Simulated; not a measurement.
Molecular dynamics of C3H10FNSi

The input (input.yaml):

```yaml
crystal:
  periodic: [false, false, false]
  atoms:
    - { symbol: C, position_ang: [0.012568, -1.084477, 1.276741] }
    - { symbol: C, position_ang: [0.623933, -0.186294, 0.170684] }
    - { symbol: C, position_ang: [1.42796, -0.985355, -0.852093] }
    - { symbol: F, position_ang: [0.488269, -1.768803, -1.681345] }
    - { symbol: Si, position_ang: [-0.76943, 0.845732, -0.730042] }
    - { symbol: "N", position_ang: [-1.411593, 2.134462, 0.315672] }
    - { symbol: H, position_ang: [0.799808, -1.591945, 1.864838] }
    - { symbol: H, position_ang: [-0.626157, -1.860363, 0.82288] }
    - { symbol: H, position_ang: [-0.603292, -0.491509, 1.973261] }
    - { symbol: H, position_ang: [1.311915, 0.551798, 0.632128] }
    - { symbol: H, position_ang: [1.991566, -0.334694, -1.540954] }
    - { symbol: H, position_ang: [2.108167, -1.719713, -0.385461] }
    - { symbol: H, position_ang: [-0.159769, 1.403243, -2.005932] }
    - { symbol: H, position_ang: [-1.959125, -0.024033, -1.044252] }
    - { symbol: H, position_ang: [-2.375078, 2.132692, 0.635933] }
    - { symbol: H, position_ang: [-0.882741, 2.956658, 0.592141] }
basis:
  gaussian: { orbitals: "6-31G" }
hamiltonian:
  xc: blyp
  dispersion: d4
md:
  timestep: 0.5
  n_steps: 100
  ensemble: nve
  temperature: 300.0
  initial_velocities: maxwell_boltzmann
  seed: 990017
scf:
  lower_state_search: "off"
```

Launched with:

```bash
$ dft run input.yaml --threads 1 --pin off --max-ram 2048MiB --backend cpu --events-out ev --progress --plain --runs-dir out
```

It starts from a relaxed structure.

Output, in part (step lines, the closing report, with atoms numbered from 0):

```
md step     0: t =     0.00 fs  T =   300.0 K  F+E_penalty+E_count = -15353.62337025 eV  E_kin = 0.542892 eV  conserved = -15353.08047826 eV  (16 SCF iters)
[... lines left out ...]
Total energy: -15353.28234061 eV, -564.2227191890 hartree
Atom 0 at     0.054828    -1.159593     1.217328 Å, force    -0.670015    -0.174264     0.341935 eV/Å
Atom 1 at     0.581681    -0.192157     0.165564 Å, force     0.140264     0.472058     0.102488 eV/Å
Atom 2 at     1.386122    -0.924838    -0.863374 Å, force     0.343424     0.232264    -0.893157 eV/Å
Atom 3 at     0.508918    -1.840285    -1.605087 Å, force    -0.270289    -0.078567    -0.095954 eV/Å
Atom 4 at    -0.764504     0.904001    -0.733569 Å, force    -0.658024    -1.855878    -0.727223 eV/Å
Atom 5 at    -1.421227     2.106441     0.321534 Å, force    -0.090246     2.622434     1.258047 eV/Å
Atom 6 at     0.894948    -1.683014     1.713415 Å, force    -0.103013    -0.206062    -0.123408 eV/Å
Atom 7 at    -0.681055    -1.906431     0.793776 Å, force     0.647829     0.618922     0.374572 eV/Å
Atom 8 at    -0.415542    -0.536836     1.980903 Å, force    -0.545724    -0.208192     0.441879 eV/Å
Atom 9 at     1.252002     0.555403     0.668555 Å, force    -0.055479    -0.285052    -0.176979 eV/Å
Atom 10 at     1.765597    -0.201000    -1.600014 Å, force     0.414660    -0.178977    -0.167400 eV/Å
Atom 11 at     2.179235    -1.566257    -0.458363 Å, force     0.215563     0.071076     0.151107 eV/Å
Atom 12 at    -0.097073     1.353848    -2.015254 Å, force     0.080903     0.167533    -0.138443 eV/Å
Atom 13 at    -2.042973     0.112096    -1.066051 Å, force     0.483845     0.069417    -0.136904 eV/Å
Atom 14 at    -2.406881     2.472350     0.230417 Å, force     1.448501    -0.509848     0.262437 eV/Å
Atom 15 at    -0.737085     2.778943     0.780112 Å, force    -1.382198    -0.756863    -0.472997 eV/Å
Dipole moment:     0.225178     0.517281     0.340321 e Å
```

The steps, from the saved trajectory:

```tsv
time (fs)	T (K)	potential energy less start (eV)	conserved less start (meV/atom)
0	300	0.000	0.00
1.5	224	0.141	0.17
3	150	0.275	0.27
4.5	184	0.211	0.11
6	166	0.243	0.08
7.5	83	0.397	0.27
9	107	0.353	0.16
10.5	147	0.279	0.09
12	122	0.326	0.19
13.5	127	0.317	0.21
15	177	0.224	0.11
16.5	191	0.200	0.15
18	185	0.210	0.13
19.5	161	0.255	0.19
21	160	0.256	0.17
22.5	175	0.229	0.13
24	150	0.273	0.13
25.5	104	0.358	0.22
27	123	0.322	0.16
28.5	144	0.284	0.07
30	93	0.378	0.24
31.5	115	0.338	0.21
33	186	0.207	0.06
34.5	157	0.261	0.14
36	119	0.333	0.28
37.5	189	0.202	0.09
39	203	0.176	0.08
40.5	137	0.299	0.24
42	147	0.279	0.19
43.5	187	0.206	0.05
45	124	0.321	0.19
46.5	92	0.379	0.22
48	124	0.320	0.12
49.5	121	0.326	0.15
```

All steps were run. The conserved energy stayed within 0.28 meV per atom of its start (net change 0.16 meV per atom), so the integration is sound. A run of 0.05 ps of so small a system gives no equilibrium averages. Limits of this set-up: no polarisation functions.

The same pairs are bonded in the first frame and the last. Pairs count as bonded within 1.25 times the sum of covalent radii (0.12 Å more for H–H).

Last frame:

```xyz
16
Properties=species:S:1:pos:R:3
C 0.055 -1.160 1.217
C 0.582 -0.192 0.166
C 1.386 -0.925 -0.863
F 0.509 -1.840 -1.605
Si -0.764 0.904 -0.734
N -1.421 2.106 0.322
H 0.895 -1.683 1.713
H -0.681 -1.906 0.794
H -0.415 -0.537 1.981
H 1.252 0.555 0.669
H 1.766 -0.201 -1.600
H 2.179 -1.566 -0.458
H -0.097 1.354 -2.015
H -2.043 0.112 -1.066
H -2.407 2.472 0.230
H -0.737 2.779 0.780
```

Time of the run: 11 min on 1 thread of Arm Neoverse N1, on a shared host, peak memory 0.12 GiB.
